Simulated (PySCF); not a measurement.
From one molecule to another.

First species: 4-chlorobutyric acid, C4H7ClO2.
Atom-mapped SMILES: `[O:1]=[C:2]([OH:3])[CH2:4][CH2:5][CH2:6][Cl:7]` (hydrogens: H8 on O3; H9, H10 on C4; H11, H12 on C5; H13, H14 on C6)

Second species: C₂H₆O₄Si.
InChI=1S/C2H6O4Si/c1-6-2(3)7(4)5/h4-5,7H,1H3

Levels: PBE0/def2-SVPD for dipole moment, HOMO energy, LUMO energy, HOMO–LUMO gap, static isotropic polarisability and electronic spatial extent ⟨r²⟩ about the centre of nuclear charge; TDDFT PBE0/def2-SVPD for lowest singlet excitation; TDA PBE0/def2-SVPD for lowest triplet excitation (Tamm–Dancoff); GFN2-xTB for rotational constant A and rotational constant C. Geometries: GFN2-xTB. Each species is one conformer at its optimised geometry, gas phase, non-relativistic unless stated. Electronic properties by PySCF.

The conformers computed, where there is a choice (atom-mapped SMILES and torsion angles):
- `[O:1]=[C:2]([OH:3])[CH2:4][CH2:5][CH2:6][Cl:7]`: O1–C2–C4–C5 4°, C2–C4–C5–C6 68°, C4–C5–C6–Cl7 64°, H–O3–C2–O1 -1°
- `[CH3:1][O:2][C:3](=[O:4])[SiH:5]([OH:6])[OH:7]`: C1–O2–C3–O4 1°, O2–C3–Si5–O6 158°, H–O6–Si5–C3 37°, H–O7–Si5–C3 164°

Question: Which has the higher HOMO energy?

Answer: The second: -7.77 eV against -8.29 eV, a difference of 0.52 eV.

Question: Which of the two has the higher static isotropic polarisability, and by how much?

Answer: The first: 69.0 au against 63.7 au, a difference of 5.3 au.

Question: Which has the higher HOMO–LUMO gap?

Answer: The first: 8.18 eV against 7.00 eV, a difference of 1.18 eV.

Question: Which of the two has the higher LUMO energy, and by how much?

Answer: The first: -0.11 eV against -0.77 eV, a difference of 0.66 eV.

Question: Which of the two has the higher ⟨r²⟩, and by how much?

Answer: The first: 1120 bohr² against 1034 bohr², a difference of 86 bohr².

Question: Which has the higher dipole moment?

Answer: The first: 1.77 D against 0.97 D, a difference of 0.80 D.

Question: Which has the higher T1 energy?

Answer: The first: 5.41 eV against 4.30 eV, a difference of 1.11 eV.

Question: Which has the higher rotational constant C?

Answer: The second: 1.117 GHz against 1.044 GHz, a difference of 0.073 GHz.

On the first: The principal polarisabilities are 62.2, 68.4 and 76.4 au; their mean is the isotropic value. No computed singlet falls in the visible range (750 to 380 nm, 1.65 to 3.26 eV); S1 lies 2.69 eV above its blue end.

On the second: The dipole matches unit charges of opposite sign 0.20 Å apart (1 e·Å = 4.8032 D). The vertical singlet–triplet gap S1 − T1 is 0.72 eV (TDDFT singlet less Tamm–Dancoff triplet; S1: HOMO→LUMO, weight 0.93; T1: HOMO→LUMO, weight 0.92).

Time and hardware: of two timed runs behind this (TDDFT PBE0/def2-SVPD; inputs of 13 to 14 atoms), the shorter took 32 s of wall time and the longer 57 s, on one thread of Arm Neoverse N1 or Arm Neoverse V2. The hosts were shared with other jobs, which can slow a run.
